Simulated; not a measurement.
Reactions of CH$_{5}$FGeSSi (`F[Si]1([GeH3])CS1`).

Isolated molecules relaxed with PBE0-D4/def2-TZVP; ΔE leaves out vibrations. CCSD(T)/CBS adds triple-zeta CCSD(T) − MP2 to the extrapolated MP2 energy (def2 sets, frozen cores). Functionals use def2-TZVPP. def2 core potentials past Kr. For Ge, Te outer-core shells are correlated without core-valence functions, which leaves a few kJ/mol of doubt a bond. Scalar relativity is left out up to krypton. One conformer a species, not always the lowest.

```
                                                                      reaction  HF/CBS(def2) (kJ/mol)  r2SCAN-D4 (kJ/mol)  CCSD(T)/CBS(def2) (kJ/mol)
      `F[Si]1([GeH3])CS1` + `OC#C[SiH3]` → `[SiH3]C#C[O][GeH3]` + `F[SiH]1CS1`                    -48                 -18                         -20
`F[Si]1([GeH3])CS1` + `N=C1O[SiH2]1` → `[GeH3]/[N]=C1\O[SiH2]1` + `F[SiH]1CS1`                     -6                  16                           9
                  `F[Si]1([GeH3])CS1` + `BNC` → `B[N](C)[GeH3]` + `F[SiH]1CS1`                     13                  33                          23
                    `F[Si]1([GeH3])CS1` + `OCS` → `OC[S][GeH3]` + `F[SiH]1CS1`                    -37                 -28                         -28
       `F[Si]1([GeH3])CS1` + `[GeH3][TeH]` → `[GeH3][Te][GeH3]` + `F[SiH]1CS1`                    -59                 -44                         -50
```

Largest T1 diagnostic: 0.017, for `N=C1O[SiH2]1`.

Wall times of runs on species here (6 to 12 atoms): PBE0-D4/def2-TZVPP single point (12 runs), 0.85 to 4.4 s each on 2 to 4 threads; PBE0-D4/def2-TZVP vibrational analysis (9 runs), 28 s to 3.2 min each on 2 to 4 threads, plus one NVIDIA H100 GPU for one of the runs. They ran on various AMD EPYC, Arm Neoverse and Intel Xeon processors (where recorded). Some hosts and some GPUs were shared, and the program was a development build.
